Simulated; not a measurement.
Reactions of C2H7PSi, SMILES `P[SiH]1CC1`.

Isolated molecules relaxed with PBE0-D4/def2-TZVP; ΔE leaves out vibrations. CCSD(T)/CBS adds triple-zeta CCSD(T) − MP2 to the extrapolated MP2 energy (def2 sets, frozen cores). This one scheme is used for every species. DFT in def2-TZVPP. For Br, Ge outer-core shells are correlated without core-valence functions, which leaves a few kJ/mol of doubt a bond. Scalar relativity is left out up to krypton. Each species was taken in one conformer, which may not be the lowest.

```csv
reaction,CCSD(T)/CBS(def2) (kJ/mol)
`P[SiH]1CC1` + `C[SiH3]` → `[SiH3]C[SiH]1CC1` + PH₃,?
`P[SiH]1CC1` + `CSB(C)N` → `CB(N)P` + `CS[SiH]1CC1`,21
`P[SiH]1CC1` + `S[SiH2]CCl` → `P[SiH2]CCl` + `S[SiH]1CC1`,7
`P[SiH]1CC1` + `N=C(F)F` → `FC(F)=NP` + `C1C[SiH2]1`,?
`P[SiH]1CC1` + `[SiH3][CH2][GeH2][SH]` → `S[SiH]1CC1` + `[SiH3][CH2][GeH2][PH2]`,-9
`P[SiH]1CC1` + `N=CF` → `F/C=N/P` + `C1C[SiH2]1`,57
`P[SiH]1CC1` + CH₃NH₂ → `CNP` + `C1C[SiH2]1`,51
`P[SiH]1CC1` + `CC[SiH2]Br` → `Br[SiH]1CC1` + `CC[SiH2]P`,14
`P[SiH]1CC1` + `CSSC` → `CS[SiH]1CC1` + `CSP`,?
`P[SiH]1CC1` + `C[Si](C)(O)Cl` → `Cl[SiH]1CC1` + `C[Si](C)(O)P`,37
```

Fill in the missing values. (An estimate is asked.)

The calculation gave: `P[SiH]1CC1` + `C[SiH3]` → `[SiH3]C[SiH]1CC1` + PH₃: +21.8 kJ/mol; `P[SiH]1CC1` + `N=C(F)F` → `FC(F)=NP` + `C1C[SiH2]1`: +54.4 kJ/mol; `P[SiH]1CC1` + `CSSC` → `CS[SiH]1CC1` + `CSP`: -51.7 kJ/mol.

Largest T1 diagnostic: 0.014, for `F/C=N/P`.

Wall-clock times of runs on species here (4 to 15 atoms): PBE0-D4/def2-TZVPP single point (27 runs), 0.65 to 9.5 s each; PBE0-D4/def2-TZVP vibrational analysis (23 runs), 8.5 s to 9.3 min each. They ran on 2 to 4 threads of various AMD EPYC, Arm Neoverse and Intel Xeon processors (where recorded). Some hosts were shared, so the times are rough. The program was a development build.
